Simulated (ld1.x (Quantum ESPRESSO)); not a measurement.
**Rh: variants of one RRKJ potential**

Base potential:

Rh, norm-conserving RRKJ (Kleinman–Bylander form), made with ld1.x (Quantum ESPRESSO) 7.5 (PBE, scalar-relativistic). Core [Ar] 3d10 4s2, reference 4p6 4d8 5s1 5p0. Waves: 4p (bound): rc 1.10 bohr; 4d (bound): rc 1.30 bohr; 4f channel at 0.3 Ry: rc 2.10 bohr; 5s (bound): rc 2.75 bohr. Local part: the s channel. Core correction: none.

All-electron outer shells of the reference configuration (PBE, scalar-relativistic, ld1.x):

```json
{"shell": "3d", "level (eV)": "-300.61", "outermost node (bohr)": "–", "outermost maximum (bohr)": "0.29"}
{"shell": "4s", "level (eV)": "-82.49", "outermost node (bohr)": "0.47", "outermost maximum (bohr)": "0.88"}
{"shell": "4p", "level (eV)": "-50.42", "outermost node (bohr)": "0.47", "outermost maximum (bohr)": "0.94"}
{"shell": "4d", "level (eV)": "-5.94", "outermost node (bohr)": "0.46", "outermost maximum (bohr)": "1.14"}
{"shell": "5s", "level (eV)": "-4.30", "outermost node (bohr)": "1.19", "outermost maximum (bohr)": "2.63"}
{"shell": "5p", "level (eV)": "-0.85", "outermost node (bohr)": "1.35", "outermost maximum (bohr)": "3.93"}
```

Cutoffs, loose and tight: the cutoffs (Ry, on a coarse ladder) from which the occupation-weighted sum of valence levels, in a spherical-Bessel basis at the reference potential, stays within 10 and 1 mRy of its value at 400 Ry. They do not see the model core or the augmentation charge, which bear on the density cutoff. Test errors are all-electron minus pseudo excitation energies from the reference, over the configurations 4p6 4d8 5s0 5p0; 4p6 4d7 5s0 5p0; 4p6 4d6 5s0 5p0; 4p6 4d7 5s1 5p0; 4p6 4d5 5s0 5p0; 4p6 4d8 5s0 5p1; 4p6 4d8.5 5s0.5 5p0. A dash means not determined; rows that change the core or the reference have their own tests.

```tsv
change	outcome	cutoff, loose	cutoff, tight	bound ghosts	largest test error (meV)
base	generated	120 Ry	200 Ry	none	no test is counted, since the test run did not reproduce the reference configuration
core [Kr], valence charge 9; reference 4d8 5s1 5p0; waves now 5s (bound): rc 2.70 bohr; 5p (bound): rc 3.05 bohr; 4f channel at 0.3 Ry: rc 3.00 bohr; 4d (bound): rc 1.55 bohr; local potential the d channel	failed: compute_phi: phi has nodes before r_c	–	–	–	–
wave 4f channel at 0.3 Ry: rc 2.10 bohr becomes 4f channel at 0.3 Ry: rc 1.48 bohr	generated	120 Ry	200 Ry	none	no test is counted, since the test run did not reproduce the reference configuration
wave 5s (bound): rc 2.75 bohr becomes 5s (bound): rc 2.76 bohr	generated	120 Ry	200 Ry	none	no test is counted, since the test run did not reproduce the reference configuration
wave 4d (bound): rc 1.30 bohr becomes 4d (bound): rc 0.82 bohr	generated	260 Ry	over 300 Ry	none	no test is counted, since the test run did not reproduce the reference configuration
type ultrasoft; waves now 5s (bound): rcut 2.40, rcutus 2.75 bohr; 5s channel at 0.05 Ry: rcut 2.40, rcutus 2.75 bohr; 4p (bound): rc 1.10 bohr; 5p (bound): rc 1.10 bohr; 4d (bound): rcut 1.15, rcutus 1.30 bohr; 4d channel at 0.45 Ry: rcut 1.15, rcutus 1.30 bohr; 4f channel at 0.3 Ry: rcut 1.85, rcutus 2.10 bohr; local potential all-electron potential smoothed inside 1.45 bohr (lloc = -1); augmentation PSQ, radius 1.15 bohr	failed: chargeps: negative rho	–	–	–	–
wave 4f channel at 0.3 Ry: rc 2.10 bohr becomes 4f channel at 1.24 Ry: rc 2.10 bohr	generated	120 Ry	200 Ry	none	no test is counted, since the test run did not reproduce the reference configuration
local potential all-electron potential smoothed inside 1.00 bohr (lloc = -2)	failed: compute_phi: phi has nodes before r_c	–	–	–	–
all radii scaled by about 0.80 (s 2.20, p 0.88, d 1.04, f 1.68 bohr)	generated	140 Ry	230 Ry	none	-861
local potential the d channel	failed: compute_phi: phi has nodes before r_c	–	–	–	–
core correction a·sin(br)/r model core inside 0.66 bohr	generated	120 Ry	200 Ry	none	no test is counted, since the test run did not reproduce the reference configuration
```

Problem. What comes out with this change to the base: wave 4p (bound): rc 1.10 bohr becomes 4p (bound): rc 0.80 bohr?

Solution. outcome: generated; cutoff, loose: 230 Ry; cutoff, tight: over 300 Ry; bound ghosts: none; largest test error (meV): -880.

Cost: 11 timed runs behind this (4 unconverged or failed) lasted 0.13 to 6.8 s of wall time each (median 2.9 s), on one thread (processor not recorded).
